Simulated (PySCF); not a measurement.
How PBE and CAM-B3LYP compare on the HOMO–LUMO gap of the Kohn–Sham levels of molecules with a metal or metalloid centre.

Values in eV, from PySCF. Where two bases are given, the first is that of PBE. CAM-B3LYP is a level with its own limits.

```
system                                           basis   PBE  CAM-B3LYP  PBE − CAM-B3LYP
-------------------------------------------  ---------  ----  ---------  ---------------
Hg(Cl)2 singlet                              def2-TZVP  4.13       8.82            -4.69
F[SiH](F)C[SiH](Cl)Cl singlet                def2-TZVP  6.74      11.48            -4.74
Ti(Cl)3(OH) singlet                          def2-TZVP  3.93       8.47            -4.54
B(H)2(Et) singlet                            def2-TZVP  5.10      10.04            -4.94
Sn(I)(Me) singlet                            def2-TZVP  2.02       5.74            -3.72
Be(H)(Me) singlet                            def2-TZVP  6.09      10.62            -4.52
Ge(OH)2(OMe)2 singlet                        def2-TZVP  5.61      10.63            -5.02
Bi(F)(Br)2 singlet                           def2-TZVP  4.12       8.17            -4.05
Se(tBu)(OH) singlet                          def2-TZVP  3.27       7.90            -4.63
In(H)2(NHMe) singlet                         def2-TZVP  3.32       7.31            -3.99
N[SiH2]O[SiH2]O[SiH2]F singlet               def2-TZVP  6.00      10.67            -4.66
In(Me)(SH)2 singlet                          def2-TZVP  4.12       8.27            -4.15
Ge(H)2(Br)(Et) singlet                       def2-TZVP  5.55      10.01            -4.45
CB(C)[SiH2][SiH](Cl)Cl singlet               def2-TZVP  3.86       8.31            -4.45
V(O)(Cl)3 singlet                            def2-TZVP  3.21       7.61            -4.40
B(NMe2)(SiH3)2 singlet                        def2-SVP  4.15       8.62            -4.48
B(CF3)2(Cl) singlet                          def2-TZVP  4.11       9.24            -5.13
Al(Me)(NHMe)2 singlet                         def2-SVP  4.45       8.89            -4.43
Sn(NH2)(SH) singlet                          def2-TZVP  3.26       7.18            -3.92
In(F)(Cl)2(NH3) singlet                      def2-TZVP  4.66       9.33            -4.67
Mg(Et)(NMe2) singlet                          def2-SVP  1.33       5.30            -3.98
Cd(OH)(SMe) singlet                          def2-TZVP  3.45       7.63            -4.18
Si(H)2(Br)(Vi) singlet                       def2-TZVP  4.96       9.60            -4.64
C[SiH](C)[SiH2][Ge]([Cl])([Cl])[Cl] singlet   def2-SVP  4.57       8.81            -4.24
```

Q: What do these rows say about the size and sign of the difference from CAM-B3LYP?

A: The mean difference from CAM-B3LYP is -4.44 eV (median -4.46) and the mean absolute one 4.44 eV (median 4.46); PBE lies above in 0 and below in 24 of 24 cases. It is closest for Sn(I)(Me) singlet (-3.72), Sn(NH2)(SH) singlet (-3.92), Mg(Et)(NMe2) singlet (-3.98) and furthest off for B(CF3)2(Cl) singlet (-5.13), Ge(OH)2(OMe)2 singlet (-5.02), B(H)2(Et) singlet (-4.94).
